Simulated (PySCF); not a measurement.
# ²⁹Si chemical shifts

Calculated, not measured (PySCF 2.14.0 with density-fitted response routines): shieldings: GIAO PBE0/pcSseg-1, GFN2-xTB structure. Averaged over atoms made equivalent by symmetry, fast rotation or ring inversion, isolated molecule, one computed conformer, relativity neglected.

Shieldings were converted by a linear fit to measured shifts: ²⁹Si: δ = 279.94 − 0.822σ (rms 8.9 ppm, 72 shifts, 25.8 ppm with the 6 outliers that the fit left out vs TMS, solution or neat liquid). A few per cent of atoms miss by over 2 rms, more outside the fitted compound classes.

Q: Give the ²⁹Si shifts of `N#C[SiH2][SiH2]C(Cl)Cl`, `CC(=O)N(C)[SiH2]C1CC1`, `CSC1=C[Si@@H](N)[Si@@H]1C`.

A: 
```tsv
compound	environment	δ (ppm)
[N:1]#[C:2][SiH2:3][SiH2:4][CH:5]([Cl:6])[Cl:7]	Si4: silicon bonded to C, Si, 2 H	-47.0
[N:1]#[C:2][SiH2:3][SiH2:4][CH:5]([Cl:6])[Cl:7]	Si3: silicon bonded to C, Si, 2 H	-93.1
CC(=O)N(C)[SiH2]C1CC1	silicon bonded to C, N, 2 H	-28.4
[CH3:1][S:2][C:3]1=[CH:4][Si@@H:5]([NH2:6])[Si@@H:7]1[CH3:8]	Si7: silicon bonded to 2 C, Si, H, in a 4-membered ring	-13.9
[CH3:1][S:2][C:3]1=[CH:4][Si@@H:5]([NH2:6])[Si@@H:7]1[CH3:8]	Si5: silicon bonded to C, N, Si, H, in a 4-membered ring	-31.6
```

Q: Order these by ²⁹Si shift, lowest first.
A. CCC[Si@@](C)(F)Cl
B. C=C/C(C)=N\[C@H]([SiH3])CO
C. CN([SiH2]P)C(C)(C)C
D. CCNC(=O)[C@@H]1CC[SiH2]1

A: B (-67.6 ppm, silicon bonded to C, 3 H), C (-39.2 ppm, silicon bonded to N, P, 2 H), D (-26.6 ppm, silicon bonded to 2 C, 2 H, in a 4-membered ring), A (18.4 ppm, silicon bonded to 2 C, Cl, F).

Cost: 7 timed runs behind this (PBE0/pcSseg-1 NMR shielding; inputs of 12 to 24 atoms) took 26 s to 2.7 min of wall time each (median 56 s), on one thread of various AMD EPYC, Arm Neoverse and Intel Xeon processors. The hosts were shared with other jobs, which can slow a run.
